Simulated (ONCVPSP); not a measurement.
# What one change does to a pseudopotential (At (Z = 85), ONCV)

ONCVPSP 4.0.1 input, shortened (lines: element, Z, core and valence counts, functional; n l f; lmax; l rc ep ncon nbas qcut; lloc lpopt rc5 dvloc0; l nproj debl; icmod fcfact rcfact), LDA (Perdew-Wang 92), scalar-relativistic:

```
  At 85.00   10    5  -001012      upf
    1    0    2.00
    2    0    2.00
    2    1    6.00
    3    0    2.00
    3    1    6.00
    3    2   10.00
    4    0    2.00
    4    1    6.00
    4    2   10.00
    4    3   14.00
    5    0    2.00
    5    1    6.00
    5    2   10.00
    6    0    2.00
    6    1    5.00
    2
    0    1.20    0.00    4    7   10.70
    1    1.35    0.00    4    7   10.50
    2    1.65    0.00    3    8    7.50
    4    3    0.90    3.00
    0    2    0.90
    1    2    2.80
    2    3    2.70
    2    0.15    0.90
```

Change: d: rc 1.44.

Cutoffs: the cutoffs (Ha) at which the residual kinetic energy of the hardest occupied pseudo-wave falls to 1 and 0.1 mHa per electron; they do not see the model core or the augmentation charge, which bear on the density cutoff. Errors are all-electron minus pseudo energies relative to the spin-unpolarised reference configuration.

Problem. Predict the effect on cutoff, ghosts and configuration errors.

Solution. The potential gets harder (44 Ha and 51 Ha → 44 Ha and 62 Ha); of the 4 tests that both files solve, the error grows in 0 and shrinks in 1 by more than 15 % and 0.3 meV (median size 15.1 → 12.2 meV); neither file shows a bound ghost. A smaller radius makes the pseudo-wave follow the all-electron one further in, where it bends more sharply, so more plane waves are needed.

| quantity | base | changed |
| --- | --- | --- |
| cutoff, loose | 44 Ha | 44 Ha |
| cutoff, tight | 51 Ha | 62 Ha |
| loose cutoff by channel | s 44 Ha, p 38 Ha, d 24 Ha | s 44 Ha, p 38 Ha, d 27 Ha |
| bound ghosts | none | none |
| GHOST(+) flags under 300 eV | none | none |
| error for 5s2 5p6 5d10 6s2 6p4, meV [ΔE 10.69 eV] | -4.7 | -4.7 |
| error for 5s2 5p6 5d10 6s2 6p3, meV [ΔE 29.64 eV] | -14 | -14 |
| error for 5s2 5p6 5d10 6s2 6p2, meV [ΔE 57.59 eV] | -29 | -29 |
| error for 5s2 5p6 5d9 6s2 6p6, meV [ΔE 34.71 eV] | +16 | -10 |
| s: phases at 1.22 bohr within 0.05 rad from the reference energy up to (Ha; the scan ends near 5) | to the end of the scan | to the end of the scan |
| p: phases at 1.37 bohr within 0.05 rad from the reference energy up to (Ha; the scan ends near 5) | to the end of the scan | to the end of the scan |
| rms error of d²Exc/dni dnj with the model core, mHa | 1.07 | 1.03 |

Timing: of two timed runs behind this, the shorter took 4.3 s of wall time and the longer 4.5 s, on one thread (processor not recorded).
